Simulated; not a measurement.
Results of a calculation; reference values are marked as such.
All-electron atom: the hassium ion Hs2+ in [Rn] 5f14 6d6 (not the ground configuration).

Level of theory: Dirac Kohn-Sham, HCTH/407, spin-unpolarised, spherical densities, finite nucleus; open shells are shared between the two j in proportion to 2j + 1; Fermi nuclear charge, rms radius 5.97 fm (estimated from 0.836 A^(1/3) + 0.57 fm) (a radial shooting solver on a logarithmic mesh with Libxc functionals).

Energy parts (hartree):
part                        energy
total                  -42879.3043
kinetic                 58847.3583
electron-nucleus      -116494.9718
Hartree                 15440.2864
exchange-correlation     -671.9773

Orbitals (lengths in bohr, moments of r in powers of bohr; r(max) is where P^2 peaks):
| orbital | occ. | eigenvalue (hartree) | r(max) | <r^2> |
|---|---|---|---|---|
| 1s1/2 | 2 | -6374.070 | 0.005814 | 0.0001603 |
| 2s1/2 | 2 | -1273.398 | 0.03716 | 0.002290 |
| 2p1/2 | 2 | -1238.805 | 0.02481 | 0.001498 |
| 2p3/2 | 4 | -914.3485 | 0.03611 | 0.002646 |
| 3s1/2 | 2 | -338.0485 | 0.1064 | 0.01503 |
| 3p1/2 | 2 | -321.2797 | 0.09708 | 0.01319 |
| 3p3/2 | 4 | -243.4662 | 0.1191 | 0.01916 |
| 3d3/2 | 4 | -217.0812 | 0.09025 | 0.01407 |
| 3d5/2 | 6 | -203.1550 | 0.09575 | 0.01560 |
| 4s1/2 | 2 | -94.81619 | 0.2355 | 0.06777 |
| 4p1/2 | 2 | -86.71340 | 0.2299 | 0.06600 |
| 4p3/2 | 4 | -64.85060 | 0.2705 | 0.09045 |
| 4d3/2 | 4 | -52.15933 | 0.2565 | 0.08642 |
| 4d5/2 | 6 | -48.48712 | 0.2672 | 0.09352 |
| 4f5/2 | 6 | -31.76887 | 0.2195 | 0.08125 |
| 4f7/2 | 8 | -30.70400 | 0.2241 | 0.08440 |
| 5s1/2 | 2 | -23.99249 | 0.4717 | 0.2664 |
| 5p1/2 | 2 | -20.44934 | 0.4773 | 0.2783 |
| 5p3/2 | 4 | -14.37544 | 0.5553 | 0.3800 |
| 5d3/2 | 4 | -9.19729 | 0.5778 | 0.4379 |
| 5d5/2 | 6 | -8.31879 | 0.6006 | 0.4760 |
| 5f5/2 | 6 | -2.33567 | 0.6626 | 0.7325 |
| 5f7/2 | 8 | -2.16874 | 0.6762 | 0.7720 |
| 6s1/2 | 2 | -4.48431 | 0.9546 | 1.176 |
| 6p1/2 | 2 | -3.28915 | 1.011 | 1.380 |
| 6p3/2 | 4 | -2.15855 | 1.215 | 2.061 |
| 6d3/2 | 2.4 | -0.85843 | 1.515 | 3.897 |
| 6d5/2 | 3.6 | -0.77619 | 1.607 | 4.446 |
| 7s1/2 | 0 | -0.84473 | 2.240 | 7.199 |
| 7p1/2 | 0 | -0.59922 | 2.614 | 10.17 |
| 7p3/2 | 0 | -0.47658 | 3.306 | 14.58 |

The highest occupied level is 6d5/2 at -21.121 eV. The configuration is held as typed, so some empty levels lie below it. The density falls to 0.001 e/bohr^3 at r = 3.90 bohr.

Timing: the run behind this took 0.29 s of wall time on one thread (processor not recorded).
